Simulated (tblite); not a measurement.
Compound: C5H10O3Si.
Structure used (GFN2-xTB), in Å, numbered top down from 1:
```
atom  x, y, z in Å
C1     2.968   -0.958    0.296
O2     1.752   -0.321    0.603
C3     1.126    0.290   -0.504
C4    -0.221    0.762    0.010
O5    -1.187    0.736   -1.040
C6    -2.490    0.834   -0.525
C7    -2.661   -0.039    0.712
O8    -3.734   -0.314    1.185
Si9   -0.874   -0.485    1.309
H10    3.333   -1.393    1.224
H11    3.703   -0.240   -0.086
H12    2.826   -1.749   -0.450
H13    1.747    1.106   -0.898
H14    0.961   -0.439   -1.310
H15   -0.139    1.788    0.397
H16   -3.180    0.548   -1.321
H17   -2.716    1.870   -0.220
H18   -0.616   -0.113    2.692
H19   -0.609   -1.874    0.951
```

Method: GFN2-xTB as coded in tblite; computed harmonic values from a numerical Hessian at the method's own geometry, unscaled. This tight-binding method is rough: wavenumbers can miss measured ones by several per cent, in bad cases by 10 to 20. Modes of hydrogen on silicon can be 10 to 20 % off. One conformer, not necessarily the lowest.

Harmonic wavenumbers (cm⁻¹): 52.7, 68.3, 85.0, 102.6, 174.9, 218.3, 296.9, 305.9, 336.9, 377.6, 390.9, 475.7, 503.1, 539.4, 598.3, 628.7, 656.5, 686.1, 733.7, 856.8, 953.8, 975.8, 1009.2, 1035.9, 1086.6, 1109.5, 1124.4, 1128.2, 1163.3, 1171.6, 1191.4, 1231.6, 1259.4, 1286.1, 1330.2, 1401.2, 1417.2, 1465.7, 1485.0, 1494.5, 1767.7, 2311.2, 2341.8, 2821.9, 2840.6, 2876.1, 2903.2, 2908.4, 2929.6, 2980.4, 3030.2.

A = 3196, B = 802.7, C = 671.1 MHz; mass 146.040 u (most abundant isotopes); point group C1, symmetry number 1.

Question: Zero-point energy?

Answer: ½Σν̃ = 31060 cm⁻¹ = 371.56 kJ/mol.

Question: Give the ideal-gas entropy at 298.15 K and 1 bar in the rigid-rotor, harmonic-oscillator model (classical rotation).

Answer: Translation 171.01, rotation 123.90, vibration 131.43: S = 426.3 J/(mol K).

Question: And Cp and H(298.15 K) − H(0)?

Answer: Cp = 170.15 J/(mol K), of which vibrations give 136.89 (their classical limit is 51 R = 424.0); H(298.15 K) − H(0) = 30.61 kJ/mol without the zero-point energy, 20.69 from vibrations.

Question: Which modes carry the vibrational entropy at 298.15 K?

Answer: 52.7 cm⁻¹: 19.72; 68.3 cm⁻¹: 17.58; 85.0 cm⁻¹: 15.78; 102.6 cm⁻¹: 14.24; 174.9 cm⁻¹: 9.97; 218.3 cm⁻¹: 8.26 J/(mol K); the other 45 give 45.88 together.

Question: How do the functions run with temperature in this model?

Answer: 
| T (K) | S (J/(mol K)) | Cp (J/(mol K)) | H − H(0) (kJ/mol) | G − H(0) (kJ/mol) | ln q(vib) |
| --- | --- | --- | --- | --- | --- |
| 100 | 297.4 | 81.1 | 5.64 | -24.10 | 1.88 |
| 200 | 367.7 | 126.6 | 16.04 | -57.49 | 4.70 |
| 300 | 427.4 | 171.0 | 30.92 | -97.30 | 7.51 |
| 500 | 533.7 | 247.9 | 73.20 | -193.65 | 13.04 |
| 800 | 667.8 | 321.7 | 159.66 | -374.58 | 20.90 |
| 1000 | 743.2 | 353.2 | 227.33 | -515.84 | 25.73 |

q(vib) and H(0) count from the zero-point level.

Question: Blend soft modes into free rotors: weight 1/[1 + (100 cm⁻¹/ν̃)⁴] for the oscillator and the rest for a rotor with moment μB/(μ + B), μ = h/(8π²ν), B = 10⁻⁴⁴ kg m². What vibrational entropy results?

Answer: 120.21 J/(mol K) in place of 131.43, which changes −T·S at 298.15 K by +3.35 kJ/mol.

Hindered rotation and anharmonicity are outside this model. Other conformers, if any are populated, would add a mixing term that is left out. The structure is chiral; the term R ln 2 for an equal mix with its mirror image is left out.

Run time: the GFN2-xTB harmonic vibrations run behind this (19 atoms in its input) took 1.3 s of wall time on one thread of Arm Neoverse N1, with a peak memory of 0.18 GiB. The host was shared with other jobs.
